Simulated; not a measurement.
The numbers below are computed, except where a source is named.
Ra LXXXVII, configuration [He] (the NIST ground configuration).

Level of theory: non-relativistic Kohn-Sham, PBE, spin-polarised, spherical densities, point nucleus; relativity is left out, which matters for an element this heavy (a radial shooting solver on a logarithmic mesh with Libxc functionals).

Energy parts (eV):
total: -209201.65
kinetic: 209200.34
electron-nucleus: -419921.91
Hartree: 2980.48
exchange-correlation: -1460.57

Orbitals (lengths in bohr, moments of r in powers of bohr; r(max) is where P^2 peaks):
orbital  occ.  eigenvalue (eV)       <r^4>      <r>   r(max)      <r^2>
1s          2        -103311.1   3.837e-07  0.01712  0.01139  0.0003913
2s          0        -25499.90  0.00005025  0.06892  0.06005   0.005543
2p          0        -25378.38  0.00002978  0.05766  0.04610   0.003991

The highest occupied level is 1s at -103311 eV. For comparison, the ionisation energy in NIST's Atomic Spectra Database is 116853.5 eV (theoretical). In exact Kohn-Sham theory the highest level is minus the ionisation energy, but local and semilocal functionals leave it too shallow, through self-interaction and a potential that decays too fast; potentials with the right tail come closer.

The calculation behind this took 0.04 s on one thread (processor not recorded).
